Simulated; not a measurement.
Gas-phase electronic energies from the program, PBE0-D4/def2-TZVP geometries. CCSD(T)/CBS is the MP2 limit (def2-TZVPP, def2-QZVPP) plus CCSD(T) − MP2 in def2-TZVPP, frozen cores. This one scheme is used for every species. Functionals use def2-TZVPP. Each species was taken in one conformer, which may not be the lowest.

Reaction (ligand exchange at the Si–C bond): `F[C]1=C([SiH3])[CH2][AlH]1` + `OBCl` → `[SiH3]OBCl` + `F[C]1=C[CH2][AlH]1`

`F[C]1=C([SiH3])[CH2][AlH]1`:

```xyz
12

F     1.964    1.507   -0.470
C     0.852    1.169    0.186
C     0.145    0.049   -0.077
Si    0.514   -1.256   -1.365
C    -1.073   -0.049    0.850
Al   -0.403    1.655    1.566
H    -0.649   -1.355   -2.289
H     1.741   -0.948   -2.140
H     0.670   -2.569   -0.684
H    -2.020   -0.060    0.304
H    -1.048   -0.937    1.487
H    -0.693    2.795    2.631
```

`OBCl`:

Z-matrix (Å, degrees):
```
B
O 1 1.340
Cl 1 1.766 2 121.0
H 1 1.189 2 119.8 3 -180.0
H 2 0.963 1 113.9 3 -0.0
```

`[SiH3]OBCl`:

```xyz
8

Si    0.802   -0.775   -0.469
O    -0.649    0.049   -0.464
B    -1.186    0.931    0.381
Cl   -0.311    1.434    1.837
H     0.895   -1.631    0.736
H     0.787   -1.604   -1.694
H     1.924    0.191   -0.510
H    -2.262    1.404    0.184
```

`F[C]1=C[CH2][AlH]1`:

Cartesian coordinates in Å:
```
F -1.875 -1.801 0.004
C -0.836 -0.970 0.119
C -0.712 0.163 -0.596
C 0.567 0.915 -0.264
Al 0.840 -0.586 0.982
H -1.439 0.509 -1.333
H 0.382 1.914 0.140
H 1.235 1.021 -1.122
H 1.838 -1.166 2.069
```

```csv
level,ΔE (kcal/mol)
PBE0-D4,-15.5
ωB97M-V,-17.7
B2PLYP,-18.4
PBE,-14.5
r2SCAN,-17.0
PBE0,-16.1
SCS-MP2/def2-QZVPP,-19.0
HF/CBS(def2),-23.7
```

Problem. What does CCSD(T)/CBS give? (Estimate.)

Solution. The calculation gave: -17.9 kcal/mol. The listed levels differ from it by 2.4, 0.2, -0.5, 3.4, 0.9, 1.8, -1.1, -5.8 kcal/mol.

Largest T1 diagnostic among the species: 0.013.

The D4 term adds +0.9 kcal/mol with B3LYP and +0.5 kcal/mol with PBE0; it sums over pairs of atoms, weighted by their polarisabilities, and B3LYP, whose exchange is more repulsive, gets the larger term. In def2-TZVPP, CCSD(T) changes the Hartree–Fock value by +5.7 kcal/mol (the triples alone add +1.0 kcal/mol) and MP2 changes it by +5.9 kcal/mol.

B3LYP here is the variant with VWN-RPA as its local correlation; programs differ in this.

CCSD(T)/CBS has its own doubt, a few kJ/mol and more with outer-core shells, so smaller differences from it don't rank the levels.

Wall-clock times of runs on species here (5 to 12 atoms): PBE0-D4/def2-TZVPP single point (4 runs), 0.95 to 4.2 s each on 2 to 4 threads; B97M-V/def2-TZVPP single point (3 runs), 2.3 to 15 s each on 2 threads; MP2/def2-QZVPP single point (2 runs), 28 to 32 s each on 2 to 4 threads; PBE0-D4/def2-TZVP relaxation (4 runs), 8.5 s to 2 min each on 2 to 4 threads; CCSD(T)/def2-QZVPP single point (2 runs), 11 s to 4.8 min each on 2 threads, plus one NVIDIA H100 GPU for one of the runs; PBE0-D4/def2-TZVP vibrational analysis (3 runs), 42 s to 3.2 min each on 2 threads. They ran on Arm Neoverse V1 or Arm Neoverse V2 (where recorded). Some hosts and some GPUs were shared with other jobs. The program was a development build.
